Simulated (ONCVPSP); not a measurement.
iron: what ONCVPSP 4.0.1 does with a changed input

Command:

```bash
oncvpsp.x < Fe.dat > Fe.out
```

Input:

```
# ATOM AND REFERENCE CONFIGURATION
# atsym  z   nc   nv     iexc    psfile
  Fe 26.00    3    4        4      upf
#
#   n    l    f
    1    0    2.00
    2    0    2.00
    2    1    6.00
    3    0    2.00
    3    1    6.00
    3    2    6.00
    4    0    1.75
#
# PSEUDOPOTENTIAL AND OPTIMIZATION
# lmax
    2
#
#   l,   rc,      ep,       ncon, nbas, qcut
    0    1.35    0.00    4    7    9.60
    1    1.20    0.00    2    7   13.40
    2    0.90    0.00    4    8    9.80
#
# LOCAL POTENTIAL
# lloc, lpopt,  rc(5),   dvloc0
    4    5    0.55    6.00
#
# VANDERBILT-KLEINMAN-BYLANDER PROJECTORs
# l, nproj, debl
    0    3    3.70
    1    2    2.50
    2    3    3.70
#
# MODEL CORE CHARGE
# icmod, fcfact, rcfact
    4    0.70    0.00
#
# LOG DERIVATIVE ANALYSIS
# epsh1, epsh2, depsh
   -5.00    5.00    0.04
#
# OUTPUT GRID
# rlmax, drl
    6.00    0.01
#
# TEST CONFIGURATIONS
# ncnf
    4
# nvcnf
#   n    l    f
    4
    3    0    2.00
    3    1    6.00
    3    2    6.00
    4    0    2.00
#
    4
    3    0    2.00
    3    1    6.00
    3    2    6.00
    4    0    1.00
#
    4
    3    0    2.00
    3    1    6.00
    3    2    6.00
    4    0    0.00
#
    4
    3    0    2.00
    3    1    6.00
    3    2    6.00
    4    0    1.50
#
```

This is an input that runs to its end, with one change: ncon of l = 1 set to 2. The unchanged file is no sound one. Note: ghosts flagged at negative energy: d at -1336.4 eV; GHOST(+) flagged for s at 585.3 eV. A true bound ghost makes a file unfit for plane-wave use.

How does the run end?

The program refuses the input: "test_data: must have 3 <= ncon <= 5, l= 1".

```
ONCVPSP  (Optimized Norm-Conservinng Vanderbilt PSeudopotential)
scalar-relativistic version 4.0.1

test_data: must have 3 <= ncon <= 5, l=   1
ERROR: test_data found   1 ERROR; stopping
```
